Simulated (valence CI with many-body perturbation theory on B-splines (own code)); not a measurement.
# E1 transitions of At⁷²⁺

Computed by relativistic CI+MBPT: three valence electrons over a frozen Dirac-Fock core [Ne], a basis of 11 s, 11 p, 10 d, 8 f, 5 g, 2 h functions for each j, with the one-electron correlation potential Σ1, the two-electron term Σ2, the three-electron term Σ3, Breit, model QED; selected CI, second order for the rest, scaled by the run's own slope (own B-spline code, finite nucleus).

The last digits are not significant, and no measured levels were compared; by estimate large intervals hold to a few tenths of a per cent, small ones and those within an open d or f shell to about a per cent.

Lines 1 to 50 of 579 in falling wavelength, among levels below 37395 × 10³ cm⁻¹, chosen from the strongest by gf and those to the six lowest levels. Wavelengths and rates use the calculated energies. Electric multipoles are in the length gauge, E1 and E2 with the static RPA response of the core. Weak lines are less certain than strong ones. Lines between different terms over intervals too small for the method are left out, as are lines whose strength nearly cancels. The highest levels of a list are the least certain.

Levels are named by their leading jj configuration (3d3/2^4 stands for four electrons in 3d with j = 3/2), which in mixed levels can hold well under half, so a name can repeat and another be missing. Letters in brackets count levels of one name in rising energy.

```
λ vac (nm)                          Upper                       Lower   A (s⁻¹)  S (a.u.)
     14.27     (3s 3p1/2 4p1/2) J=1/2 [a]     (3s 3p1/2 4s) J=1/2 [a]  1.52e+10  4.36e-02
     14.19         (3s 3p1/2 4p1/2) J=3/2         (3s 3p1/2 4s) J=3/2  9.82e+09  5.55e-02
     13.19             (3s^2 4p1/2) J=1/2             (3s^2 4s) J=1/2  2.06e+10  4.66e-02
     11.61     (3s 3p1/2 4p1/2) J=1/2 [b]         (3s 3p1/2 4s) J=3/2  2.68e+10  4.14e-02
     7.132     (3s 3p1/2 3p3/2) J=3/2 [a]          (3s^2 3p3/2) J=3/2  2.93e+09  2.10e-03
     6.788      (3p1/2 3d3/2 3d5/2) J=9/2  (3s 3d3/2 3d5/2) J=7/2 [b]  2.42e+10  3.74e-02
     6.759      (3p1/2 3p3/2 3d5/2) J=9/2  (3s 3p3/2 3d5/2) J=7/2 [b]  1.40e+10  2.13e-02
     6.408  (3p1/2 3d3/2 3d5/2) J=7/2 [a]  (3s 3d3/2 3d5/2) J=5/2 [a]  1.93e+10  2.00e-02
     6.322         (3s 3p1/2 3p3/2) J=5/2          (3s^2 3p3/2) J=3/2  2.18e+10  1.63e-02
     6.308         (3s 3p1/2 3d5/2) J=7/2          (3s^2 3d5/2) J=5/2  3.43e+10  3.40e-02
     6.205          (3p1/2 3d5/2^2) J=9/2          (3s 3d5/2^2) J=7/2  5.09e+10  6.00e-02
     6.144     (3s 3p1/2 3d3/2) J=3/2 [a]  (3s 3p1/2 3p3/2) J=3/2 [b]  3.86e+08  1.77e-04
     6.082          (3p1/2 3d5/2^2) J=5/2          (3s 3d5/2^2) J=3/2  4.20e+10  2.80e-02
     5.969      (3p1/2 3p3/2 3d5/2) J=9/2  (3s 3p3/2 3d5/2) J=7/2 [a]  1.66e+10  1.74e-02
     5.863             (3s 3p1/2^2) J=1/2          (3s^2 3p1/2) J=1/2  5.81e+10  1.16e-02
     5.857      (3p1/2 3p3/2 3d3/2) J=7/2      (3s 3p3/2 3d3/2) J=7/2  2.62e+10  2.08e-02
     5.832  (3p1/2 3p3/2 3d5/2) J=5/2 [a]  (3s 3p3/2 3d5/2) J=3/2 [a]  3.80e+10  2.23e-02
     5.713          (3p1/2 3d5/2^2) J=3/2          (3s 3d5/2^2) J=5/2  6.32e+10  2.33e-02
     5.677          (3p1/2^2 3d5/2) J=5/2      (3s 3p1/2 3d5/2) J=3/2  5.10e+10  2.76e-02
     5.675          (3p1/2^2 3p3/2) J=3/2  (3s 3p1/2 3p3/2) J=3/2 [b]  5.00e+10  1.80e-02
     5.669     (3s 3p1/2 3p3/2) J=3/2 [b]          (3s^2 3p3/2) J=3/2  3.79e+10  1.36e-02
     5.619          (3p1/2 3d5/2^2) J=5/2          (3s 3d5/2^2) J=5/2  4.71e+10  2.48e-02
     5.605          (3p1/2 3d5/2^2) J=7/2          (3s 3d5/2^2) J=9/2  6.20e+10  4.31e-02
     5.565  (3p1/2 3p3/2 3d5/2) J=3/2 [a]  (3s 3p3/2 3d5/2) J=5/2 [a]  5.87e+10  2.00e-02
     5.561          (3p1/2^2 3d5/2) J=5/2  (3s 3p1/2 3d5/2) J=5/2 [b]  5.11e+10  2.60e-02
     5.526     (3s 3p1/2 3d3/2) J=3/2 [a]      (3s 3p1/2 3p3/2) J=5/2  2.03e+10  6.76e-03
     5.486  (3p1/2 3d3/2 3d5/2) J=7/2 [b]      (3s 3d3/2 3d5/2) J=9/2  6.23e+10  4.06e-02
     5.461  (3p1/2 3p3/2 3d5/2) J=5/2 [a]  (3s 3p3/2 3d5/2) J=5/2 [a]  3.80e+10  1.83e-02
     5.446          (3p1/2 3d5/2^2) J=9/2          (3s 3d5/2^2) J=9/2  4.13e+10  3.30e-02
     5.446          (3p1/2 3p3/2^2) J=5/2          (3s 3p3/2^2) J=5/2  3.78e+10  1.81e-02
     5.430         (3s 3p1/2 3d3/2) J=5/2  (3s 3p1/2 3p3/2) J=3/2 [b]  1.36e+10  6.47e-03
     5.374  (3p1/2 3p3/2 3d5/2) J=7/2 [b]  (3s 3p3/2 3d5/2) J=7/2 [a]  3.38e+10  2.07e-02
     5.331         (3s 3p1/2 3p3/2) J=1/2          (3s^2 3p3/2) J=3/2  4.61e+10  6.89e-03
     5.316  (3p1/2 3p3/2 3d3/2) J=5/2 [a]       (3p1/2 3p3/2^2) J=5/2  4.14e+10  1.84e-02
     5.303          (3p1/2^2 3d3/2) J=3/2      (3s 3p1/2 3d3/2) J=5/2  1.04e+11  3.07e-02
     5.294  (3p1/2 3p3/2 3d5/2) J=5/2 [b]  (3s 3p3/2 3d5/2) J=7/2 [a]  5.09e+10  2.24e-02
     5.280          (3p1/2^2 3d5/2) J=5/2      (3s 3p1/2 3d5/2) J=7/2  9.53e+10  4.15e-02
     5.261  (3p1/2 3p3/2 3d5/2) J=7/2 [a]      (3s 3p3/2 3d5/2) J=9/2  7.33e+10  4.22e-02
     5.255          (3p1/2 3p3/2^2) J=3/2          (3s 3p3/2^2) J=5/2  7.72e+10  2.21e-02
     5.180  (3p1/2 3p3/2 3d3/2) J=5/2 [b]      (3s 3p3/2 3d3/2) J=7/2  8.16e+10  3.36e-02
     5.143          (3p1/2^2 3p3/2) J=3/2      (3s 3p1/2 3p3/2) J=5/2  7.91e+10  2.12e-02
     5.092      (3p1/2 3p3/2 3d5/2) J=9/2      (3s 3p3/2 3d5/2) J=9/2  5.19e+10  3.38e-02
     5.089          (3p1/2^2 3d3/2) J=3/2       (3p1/2^2 3p3/2) J=3/2  7.06e+10  1.84e-02
     5.027     (3s 3p1/2 3d3/2) J=3/2 [a]  (3s 3p1/2 3p3/2) J=3/2 [a]  2.26e+10  5.67e-03
     4.942         (3s 3p1/2 3d3/2) J=5/2      (3s 3p1/2 3p3/2) J=5/2  1.42e+10  5.08e-03
     4.751         (3s 3p1/2 3d3/2) J=1/2  (3s 3p1/2 3p3/2) J=3/2 [b]  1.76e+09  1.86e-04
     4.710      (3p1/2 3d3/2 3d5/2) J=9/2   (3p1/2 3p3/2 3d5/2) J=9/2  4.33e+10  2.23e-02
     4.708          (3p1/2^2 3p3/2) J=3/2  (3s 3p1/2 3p3/2) J=3/2 [a]  6.74e+09  1.39e-03
     4.553     (3s 3p1/2 3d3/2) J=3/2 [b]  (3s 3p1/2 3p3/2) J=3/2 [b]  3.69e+09  6.88e-04
     4.230         (3d3/2 3d5/2^2) J=11/2      (3p3/2 3d5/2^2) J=11/2  3.42e+10  1.53e-02
```

Time and hardware: the calculation behind this took 67 s (wall time) on one thread of Arm Neoverse V1. The host was shared with other jobs, which can slow a run.
